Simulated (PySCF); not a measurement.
Ranking problems on computed properties.

Each SMILES stands for a single optimised conformer of the isolated species, non-relativistic unless stated. Electronic properties by PySCF.

The conformers computed, where there is a choice (atom-mapped SMILES and torsion angles):
- `[CH3:1][S:2][Si:3]([CH3:4])([S:5][CH3:6])[S:7][CH3:8]`: C1–S2–Si3–C4 167°, S2–Si3–S5–C6 -49°, S2–Si3–S7–C8 -172°
- `[CH3:1][S:2][c:3]1[n:4][c:5]2[cH:6][cH:7][cH:8][cH:9][c:10]2[s:11]1`: C1–S2–C3–N4 0°
- `[CH:1]#[C:2][CH2:3][Si@:4]1([F:5])[CH2:6][C@@H:7]([C:8]#[N:9])[CH2:10]1`: C2–C3–Si4–F5 180°
- `[CH3:1][N:2]([CH3:3])[p:4]1[cH:5][cH:6][cH:7][c:8]1[F:9]`: C1–N2–P4–C5 108°
- `[CH2:1]=[C:2]([CH2:3][CH3:4])[Si@:5]1([PH2:6])[CH2:7][CH2:8][O:9]1`: C1–C2–C3–C4 115°, C1–C2–Si5–P6 -104°, H–P6–Si5–C2 25°, H–P6–Si5–C2 118°
- `[CH3:1][O:2][C:3](=[O:4])[C:5]([CH3:6])([CH3:7])[CH3:8]`: C1–O2–C3–O4 0°, O2–C3–C5–C6 60°
- `[CH3:1][CH:2]([CH3:3])[C@H:4]([CH3:5])[C:6](=[O+:7])[OH:8]`: C1–C2–C4–C5 -177°, C2–C4–C6–O7 41°, H–O8–C6–C4 -176°
- `[CH3:1][C:2](=[O+:3])[O:4][CH2:5][CH:6]([CH3:7])[CH3:8]`: C1–C2–O4–C5 174°, C2–O4–C5–C6 35°, O4–C5–C6–C7 72°

The conformers of `CN[Si@@H]1NC[C@@H](CF)N1` aren't listed.

(1) Rank by dipole moment, lowest first (PBE0/pcSseg-1 at GFN2-xTB geometries).
A. `COC(=O)C(C)(C)C`
B. `C=C(CC)[Si@]1(P)CCO1`
C. `CSc1nc2ccccc2s1`
D. `F[Si@]1(CC#C)C[C@H](C#N)C1`
E. `CN(C)P1C=CC=C1F`
F. `S(C)[Si](SC)(SC)C`

(2) Rank by HOMO–LUMO gap, lowest first (PBE0/pcSseg-1 at GFN2-xTB geometries).
A. `CN[Si@@H]1NC[C@@H](CF)N1`
B. `CP1C(F)=CC2=CC=CC=C21`
C. `CSc1nc2ccccc2s1`
D. `C#CC[Si@]1(F)C[C@@H](C#N)C1`
E. `C=C(CC)[Si@]1(P)CCO1`
F. `CN(C)P1C=CC=C1F`

(3) By how much do the two ends of that ranking differ?

(4) Rank by HOMO energy, lowest first (PBE0/pcSseg-1 at GFN2-xTB geometries).
A. `Cp1c(F)cc2ccccc21`
B. `CSc1nc2ccccc2s1`
C. `C=C(CC)[Si@]1(OCC1)P`
D. `C#CC[Si@]1(F)C[C@@H](C#N)C1`
E. `CS[Si](SC)(C)SC`
F. `COC(=O)C(C)(C)C`

(5) Rank by smallest rotational constant, highest first (GFN2-xTB).
A. `CC(C)[C@H](C)C(=[O+])O` [radical]
B. `CC(=[O+])OCC(C)C` [radical]
C. `CSC1=NC2=CC=CC=C2S1`
D. `c1cp(c(F)c1)N(C)C`
E. `C#CC[Si@]1(F)C[C@@H](C#N)C1`
F. `C=C(CC)[Si@]1(P)CCO1`

## Answers

(1) C (0.69 D), F (1.23 D), B (1.60 D), A (1.86 D), E (2.37 D), D (4.56 D).

(2) F (4.92 eV), B (5.27 eV), C (5.41 eV), E (6.74 eV), A (7.45 eV), D (8.27 eV).

(3) By 3.35 eV, between `C#CC[Si@]1(F)C[C@@H](C#N)C1` and `CN(C)p1cccc1F`.

(4) D (-8.03 eV), F (-7.76 eV), C (-7.11 eV), E (-6.78 eV), A (-6.51 eV), B (-6.40 eV).

(5) A (1.483 GHz), B (1.176 GHz), D (0.970 GHz), F (0.739 GHz), E (0.588 GHz), C (0.441 GHz).

Run times: 10 timed runs behind this (inputs of 18 to 22 atoms) took 35 s to 3.7 min of wall time each (median 65 s), on one thread of various AMD EPYC, Arm Neoverse and Intel Xeon processors (where recorded). Some hosts were shared with other jobs, which can slow a run.
